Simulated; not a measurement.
Correlation energies from several functionals, in hartree. Species: Xe3+ [Kr] 4d10 5s2 5p3; P [Ne] 3s2 3p3; No2+ [Rn] 5f14; Ge3+ [Ar] 3d10 4s1. Method: non-relativistic Kohn-Sham, LDA (Slater exchange, Perdew-Wang correlation), spin-polarised, spherical densities, point nucleus; computed with a radial shooting solver on a logarithmic mesh with Libxc functionals. Every spin shell is full or empty, so the densities are truly spherical. Functionals are evaluated on that one density, not self-consistently.

\begin{tabular}{lrrrr}
functional & Xe3+ & P & No2+ & Ge3+ \\ \hline
PW92 & -5.0069 & -1.1123 & -10.912 & -2.7111 \\
VWN5 & -5.0291 & -1.1181 & -10.955 & -2.7242 \\
PBE & -2.7857 & -0.52375 & -6.5820 & -1.4252 \\
LYP & -2.6263 & -0.56758 & -5.6084 & -1.4365 \\
P86 & -3.1610 & -0.59461 & -7.3579 & -1.6155 \\
PW91 & -3.0152 & -0.57523 & -7.0381 & -1.5514 \\
AM05 & -4.6731 & -1.0065 & -10.341 & -2.5027 \\
OP (B88) & -2.5480 & -0.54326 & -5.5389 & -1.3925 \\
TPSS & -2.7861 & -0.52887 & -6.5782 & -1.4268 \\
r2SCAN & -2.8023 & -0.52834 & -6.6492 & -1.4404 \\
\end{tabular}

Time and hardware: 4 timed runs behind this took 0.14 to 0.38 s of wall time each, on one thread (processor not recorded).
